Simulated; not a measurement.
# Computed against measured: atomisation enthalpy at 298 K

10 molecules with two or more fluorines; the atomisation enthalpy at 298 K in kJ/mol, computed less measured. Shapes, held fixed at every level: PBE0-D4/def2-TZVP. Flexible molecules stand in one conformer, not always the lowest. Thermal terms are harmonic and unscaled (PBE0-D4/def2-TZVP); the spin-orbit lowering of the free atoms is taken from their spectra. Programs: an electronic-structure code. Measured values: Active Thermochemical Tables, CRC Handbook of Chemistry and Physics, NIST-JANAF tables.

Levels: A = B3LYP-D4/def2-TZVPP; B = r2SCAN0-D4/def2-TZVPP; C = CCSD(T)/def2-TZVPP.

```
                                          molecule  from tabulated heats    A     B     C
                           SOF2 (thionyl fluoride)                  1229  +15   -37   -40
                        NF3 (nitrogen trifluoride)                   843   +9   -84   -62
                   CBr2F2 (dibromodifluoromethane)                  1484  -30   -51   -65
                      CBrClF2 (SMILES FC(F)(Cl)Br)                  1551  -33   -52   -70
                     C2F3N (cyanotrifluoromethane)                  2640  -14  -112   -96
                         C2HF3 (trifluoroethylene)                  2378   +3   -58   -71
                    C2H3F3 (1,1,2-trifluoroethane)                  3057  -77  -131  -146
C2HBrClF3 (1-bromo-2-chloro-1,1,2-trifluoroethane)                  2768  -26   -59   -88
                    C2HF3O2 (trifluoroacetic acid)                  3420  -36  -116  -123
          C3H4F4O (2,2,3,3-tetrafluoro-1-propanol)                  4651  -23  -102  -127
```

**Question.** Sum up the errors.

**Answer.** 
```tsv
level	kind	mean error	mean absolute error	worst case
B3LYP-D4/def2-TZVPP	global hybrid	-21.2	26.6	C2H3F3
r2SCAN0-D4/def2-TZVPP	global hybrid	-80.2	80.2	C2H3F3
CCSD(T)/def2-TZVPP	coupled cluster or CI	-88.8	88.8	C2H3F3
```

On this set B3LYP-D4/def2-TZVPP has the smallest mean absolute error and CCSD(T)/def2-TZVPP the largest. B3LYP-D4/def2-TZVPP is too low in 7 of 10; r2SCAN0-D4/def2-TZVPP is too low in 10 of 10; CCSD(T)/def2-TZVPP is too low in 10 of 10. The heats of NF3, C2F3N, C2HBrClF3, C2HF3O2, C3H4F4O come from older tables and can be uncertain by 10 kJ/mol or more. The molecules' own spin-orbit binding is left out, so errors for heavy halides read too negative. The tabulated values of SOF2, C2HF3, C2H3F3 are in doubt (older tables, estimates, or at odds with other calculations) and kept here. Over the 7 molecules whose values aren't doubted the mean absolute errors are A 24.4; B 82.3; C 90.1. For CCSD(T)/def2-TZVPP the error grows with the size of the molecule. Correlated wave functions converge slowly with the basis. Relativity is left out for Br. Outer-core shells of Br are correlated, in sets that cover them unevenly. The set is small.

Wall times with 4 to 12 atoms in the input: r2SCAN0-D4/def2-TZVPP single point (10 runs), 1.6 to 11 s each on 2 to 4 threads, plus one NVIDIA H100 GPU for one of the runs; B3LYP-D4/def2-TZVPP single point (10 runs), 1.1 to 10 s each on 2 to 4 threads, plus one NVIDIA H100 GPU for one of the runs; CCSD(T)/def2-TZVPP single point (10 runs), 5.5 s to 3.3 min each on 2 to 4 threads, plus one NVIDIA H100 GPU for 2 of the runs; PBE0-D4/def2-TZVP vibrational analysis (10 runs), 13 s to 2 min each on 2 to 4 threads, plus one NVIDIA H100 GPU for 2 of the runs. They ran on 2 to 4 threads of various AMD EPYC, Arm Neoverse and Intel Xeon processors (where recorded), plus one NVIDIA H100 GPU for 6 of the runs. This isn't a like-for-like benchmark. Some hosts and some GPUs were shared, so the times are rough. The program was a development build.
